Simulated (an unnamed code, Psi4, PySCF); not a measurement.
cyclobutene (C₄H₆), singlet, at a GFN2-xTB geometry. Base run: MP2/STO-3G (PySCF).

PySCF was given this input:
```python
from pyscf import gto, scf, mp

mol = gto.Mole()
mol.atom = '''
    C     0.005224   -0.658035    0.811605
    C     0.002586    0.670790    0.801108
    C    -0.001816   -0.780771   -0.686791
    C    -0.004895    0.769811   -0.699039
    H     0.010431   -1.406248    1.583546
    H     0.004797    1.431119    1.561133
    H    -0.890624   -1.244222   -1.112438
    H     0.884612   -1.240765   -1.121062
    H     0.879713    1.226403   -1.140551
    H    -0.895522    1.222946   -1.131927
'''
mol.basis = 'sto-3g'
mol.charge = 0
mol.spin = 0
mol.verbose = 4
mol.build()

mf = scf.RHF(mol)
mf.kernel()

pt = mp.MP2(mf)
pt.kernel()
print('E(MP2) = %.10f' % pt.e_tot)
```

The same geometry, method and basis name were run in the unnamed code and Psi4 and PySCF, at each program's defaults and at the settings that a row names. The base is PySCF at its defaults. Differences at the defaults can come from grids, fitting, cores and function types together.

```tsv
code and settings	ΔE vs base (mEh)	basis functions	E (Eh)	SCF cycles
PySCF, defaults (exact integrals, spherical functions, all electrons correlated)	0.000	26	-153.26246	7
Psi4, defaults (density fitting with its default set, spherical functions, all electrons correlated)	-0.429	26	-153.26289	8
unnamed code, defaults (factorised integrals, spherical functions, frozen core)	1.913	26	-153.26055	-
PySCF, frozen core	1.897	26	-153.26057	7
Psi4, exact integrals, spherical functions, frozen core	1.897	26	-153.26057	8
unnamed code, high accuracy, frozen core	1.897	26	-153.26057	-
```
